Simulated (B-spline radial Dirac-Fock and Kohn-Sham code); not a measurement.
## Magnetic form factor of the 6d shell of Th

System: the Th atom in the configuration 1s2 2s2 2p6 3s2 3p6 3d10 4s2 4p6 4d10 4f14 5s2 5p6 5d10 5f2 6s2 6p6 6d2 (not the ground configuration).

Method: Dirac-Fock orbitals of the configuration average with a finite nucleus. Computed with a radial B-spline solver. ⟨j_K⟩ is the integral of the 6d radial density with the spherical Bessel function j_K(4πsr), s = sin θ/λ.

```
s (Å⁻¹)     ⟨j0⟩     ⟨j2⟩     ⟨j4⟩
      0   1.0000   0.0000   0.0000
   0.06   0.6107   0.1362   0.0132
   0.08   0.4276   0.1816   0.0299
    0.1   0.2752   0.2039   0.0501
   0.12   0.1610   0.2054   0.0694
   0.15   0.0528   0.1823   0.0903
   0.19  -0.0111   0.1332   0.1004
   0.23  -0.0266   0.0859   0.0952
   0.29  -0.0171   0.0351   0.0741
   0.36   0.0004   0.0055   0.0463
   0.45   0.0108  -0.0042   0.0196
   0.56   0.0091  -0.0006   0.0032
    0.7   0.0021   0.0048  -0.0012
   0.88  -0.0015   0.0048   0.0014
    1.1  -0.0001   0.0013   0.0033
   1.37   0.0015  -0.0004   0.0020
```

Radial moments of the shell: ⟨r²⟩ = 19.63, ⟨r⁴⟩ = 798.2, ⟨r⁶⟩ = 58320 in powers of bohr.
